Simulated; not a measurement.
Computed with frozen-core CCSD(T)/def2-TZVPP // PBE0-D3(BJ)/def2-TZVP.

Input:
```yaml
crystal:
  periodic: [false, false, false]
  atoms:
    - { symbol: Al, position_ang: [-0.240397, 0.012252, 0.043095] }
    - { symbol: I, position_ang: [2.136167, -0.099569, 0.713722] }
    - { symbol: H, position_ang: [-1.031002, -1.345704, -0.088161] }
    - { symbol: H, position_ang: [-0.861323, 1.436811, -0.223996] }
basis:
  gaussian: { orbitals: def2-TZVPP }
correlation:
  method: ccsd_t
```

Output:

```
WARN dft: RAYON_NUM_THREADS=2 ignored (pool sized by the plan → 2); use --threads N
Functional definition: HF
882 factors; integrals over basis functions are off by at most 1.3e-3 eV
mean field evaluation 1: about -14688.0647 eV, gradient 1.1e1 eV
mean field evaluation 2: about -14688.1032 eV, gradient 1.1e1 eV
mean field evaluation 4: about -14688.7301 eV, gradient 2.1e0 eV
mean field evaluation 8: about -14688.7433 eV, gradient 1.0e-1 eV
mean field evaluation 16: about -14688.6078 eV, gradient 5.4e0 eV
mean field -14688.74337100 eV, -539.8013624964 hartree, gradient 1.7e-6 eV, S^2 0.000000; 0 other end points of the search recorded, 0 dependent functions left out
9 core orbitals not correlated
reference -14688.74337100 eV, -539.8013624964 hartree; 11, 11 occupied and 100, 100 virtual orbitals, 882 factors
second order -15.69745323 eV of doubles, -0.00000000 eV of singles
cycle   1  -14.92410427 eV  change    7.7e-1 eV  update   7.6e-2
cycle   2  -15.35443956 eV  change   -4.3e-1 eV  update   2.2e-2
cycle   3  -15.37099738 eV  change   -1.7e-2 eV  update   8.8e-3
cycle   4  -15.35906272 eV  change    1.2e-2 eV  update   2.4e-3
cycle   5  -15.36073091 eV  change   -1.7e-3 eV  update   1.3e-3
cycle   6  -15.36115244 eV  change   -4.2e-4 eV  update   3.4e-4
cycle   7  -15.36083831 eV  change    3.1e-4 eV  update   1.1e-4
cycle   8  -15.36086733 eV  change   -2.9e-5 eV  update   3.9e-5
cycle   9  -15.36089686 eV  change   -3.0e-5 eV  update   1.3e-5
cycle  10  -15.36088740 eV  change    9.5e-6 eV  update   3.7e-6
perturbative correction -0.33452865 eV, -0.0122937011 hartree
Total energy: -14704.43878705 eV, -540.3781583976 hartree
```

Cost: about 18 core-seconds (a rough figure).
